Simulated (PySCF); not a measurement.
MgAt from Hartree–Fock to correlated methods

State: ²Σ⁺ (doublet), unpaired electrons σ ↑. Set-up: basis Mg def2-SVPD, At def2-SVPD with ECP60; scalar-relativistic core potentials; PySCF 2.14. De refers to Mg + At in their high-spin ground configurations, without counterpoise correction. The functionals are run spin-unrestricted. A positive dipole means Mg(−)At(+).

```
      Level  Re (Å)  ωe (cm⁻¹)  De (eV)  μ (D)  CPU s a point (SCF and correlation, without the integrals)
        UHF   2.721        280     1.68  -3.57                                                        0.16
    UHF-MP2   2.724        281     2.07    n/a                                                        0.32
UHF-SCS-MP2   2.728        279     1.87    n/a                                                         n/a
        LDA   2.689        277     2.36  -3.10                                                        0.41
        PBE   2.727        266     2.04  -3.03                                                        0.64
     r²SCAN   2.709        276     2.24  -3.19                                                        0.92
       PBE0   2.707        276     2.04  -3.18                                                        0.95
      B97-3   2.725        266     1.81  -3.10                                                        0.55
        M06   2.743        248     1.72  -3.04                                                         1.4
      HSE06   2.714        273     2.05  -3.21                                                        0.88
```

The bond length runs from 2.689 Å (LDA) to 2.743 Å (M06). De spans 1.68 eV (UHF, mean field) to 2.36 eV (LDA, local density).

Correlated steps freeze 5 core orbitals. Correlated levels converge slowly with the basis: in double zeta they bind strong bonds too weakly, by up to about 1 eV, and carry superposition errors of some tenths. Spin–orbit coupling is left out, which matters for elements this heavy, above all for dissociation energies. The state is the lowest determinant that a PBE0 search found; another state may lie lower at other levels.

The whole job (state search and all levels along the bond) took about 1.8 min on 1 thread of Arm Neoverse V2 (shared host), peak memory 0.76 GiB.
